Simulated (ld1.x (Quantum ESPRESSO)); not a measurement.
# Building the PAW potential for Ru (PBEsol, fully relativistic).

ld1.x (Quantum ESPRESSO) 7.5 was run on this input:

```
&input
   title='Ru', zed=44., rel=2, dft='PBESOL', iswitch=3,
   config='[Kr] 4d7 5s1 5p0', rel_dist='average',
   nld=5, rlderiv=4.90, eminld=-2.0, emaxld=5.0, deld=0.02
 /
 &inputp
   pseudotype=3, lpaw=.true., tm=.true., lloc=-1, rcloc=3.80,
   nlcc=.false.,
   which_augfun='PSQ', rmatch_augfun_nc=.true.,
   file_pseudopw='Ru.UPF', file_wfcaegen='ae.wfc', file_wfcncgen='nc.wfc', file_beta='beta', file_chi='chi', file_wfcusgen='us.wfc'
 /
6
5S  1  0   1.00   0.00  1.85  2.55  0.0
5S  1  0   0.00   3.25  1.85  2.55  0.0
5P  2  1   0.00   0.00  3.35  4.50  0.0
5P  2  1   0.00   0.25  3.35  4.50  0.0
4D  3  2   7.00   0.00  1.70  2.30  0.0
4D  3  2   0.00   0.05  1.70  2.30  0.0
 &test
   configts(1)='4d7 5s1 5p0'
 /
```

Command:

```bash
ld1.x < Ru.in > Ru.out
```

Output (shortened: banner, matrices, multipoles, cross overlaps and the repeated all-electron block are left out):

```
[... start of the log left out ...]
     Wfc 5S LC norm =  0.99996690 SC norm =  0.00003280 missing  0.00000030
     Speed at rcutus      0.474 a.u.,  v/c =  0.003461,  (v/c)^2 =  0.00001198

     Wfc 5P LC norm =  0.99998647 SC norm =  0.00001349 missing  0.00000004
     Speed at rcutus      0.185 a.u.,  v/c =  0.001351,  (v/c)^2 =  0.00000183

     Wfc 5P LC norm =  0.99998766 SC norm =  0.00001126 missing  0.00000107
     Speed at rcutus      0.188 a.u.,  v/c =  0.001372,  (v/c)^2 =  0.00000188

     Wfc 4D LC norm =  0.99985500 SC norm =  0.00014500 missing  0.00000000
     Speed at rcutus      0.436 a.u.,  v/c =  0.003180,  (v/c)^2 =  0.00001011

     Wfc 4D LC norm =  0.99985885 SC norm =  0.00014110 missing  0.00000004
     Speed at rcutus      0.448 a.u.,  v/c =  0.003268,  (v/c)^2 =  0.00001068
      Wfc-us  5S rcutus= 2.562  Estimated cut-off energy=     6.62 Ry
      Wfc-us  5S rcutus= 2.562  Estimated cut-off energy=    13.62 Ry
      Wfc-us  5P rcutus= 4.553  Estimated cut-off energy=     3.70 Ry
      Wfc-us  5P rcutus= 4.553  Estimated cut-off energy=     3.68 Ry
      Wfc-us  5P rcutus= 4.553  Estimated cut-off energy=     4.95 Ry
      Wfc-us  5P rcutus= 4.553  Estimated cut-off energy=     4.76 Ry
      Wfc-us  4D rcutus= 2.318  Estimated cut-off energy=    21.80 Ry
      Wfc-us  4D rcutus= 2.318  Estimated cut-off energy=    21.76 Ry
      Wfc-us  4D rcutus= 2.318  Estimated cut-off energy=    27.10 Ry
      Wfc-us  4D rcutus= 2.318  Estimated cut-off energy=    26.36 Ry

     Required augmentation: PSQ   radius:    4.500000

     Q pseudized with Bessel functions
     Expected ecutrho=     137.8210 due to l1=  2   l2=  2

 %%%%%%%%%%%%%%%%%%%%%%%%%%%%%%%%%%%%%%%%%%%%%%%%%%%%%%%%%%%%%%%%%%%%%%%%%%%%%%
     Error in routine new_paw_hamiltonian (1):
     negative rho
 %%%%%%%%%%%%%%%%%%%%%%%%%%%%%%%%%%%%%%%%%%%%%%%%%%%%%%%%%%%%%%%%%%%%%%%%%%%%%%

     stopping ...
```

The run stopped because the spherical valence density built from the smooth waves and the augmentation charge turned negative at some radius.

The run took about 0.17 s on one core of a shared server CPU.
